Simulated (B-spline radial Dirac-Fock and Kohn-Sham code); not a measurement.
**X-ray scattering factor of Au⁵⁰⁺**

System: Au⁵⁰⁺ in the configuration [Ar] 3d10 4s1.

Level of theory: configuration-average Dirac-Fock orbitals; a radial atomic solver. f₀ is the Fourier transform of the spherical electron density, S the Waller-Hartree incoherent function, and s = sin θ/λ. The electron scattering factor follows from the Mott-Bethe formula f_e = 0.023934 Å⁻¹·(Z − f₀)/s².

```
s (Å⁻¹)      f₀       S  f_e (Å)
      0  29.000   0.000        –
   0.04  28.991   0.010  748.077
   0.05  28.985   0.015  478.819
   0.06  28.979   0.021  332.556
   0.07  28.972   0.029  244.364
   0.09  28.953   0.048  147.880
   0.12  28.916   0.085   83.243
   0.15  28.870   0.133   53.325
   0.19  28.791   0.212   33.288
   0.25  28.640   0.364   19.285
   0.31  28.450   0.551   12.590
    0.4  28.094   0.895    7.615
   0.51  27.552   1.401    4.734
   0.64  26.774   2.092    3.052
   0.82  25.496   3.160    1.904
   1.04  23.702   4.558    1.224
   1.32  21.225   6.390    0.794
   1.68  18.019   8.733    0.517
   2.14  14.304  11.515    0.338
   2.72  10.618  14.462    0.221
   3.45   7.626  17.372    0.144
   4.39   5.704  20.170    0.091
   5.58   4.565  22.643    0.057
```

f₀ starts at the number of electrons, 29, and has fallen to half at s ≈ 2.12 Å⁻¹. The sum of ⟨r²⟩ over the electrons is 0.7895 bohr². For an ion f_e diverges as s goes to zero, because of the net charge.

Values without a named source are computed, but for edge energies of neutral atoms, which are taken from tables.
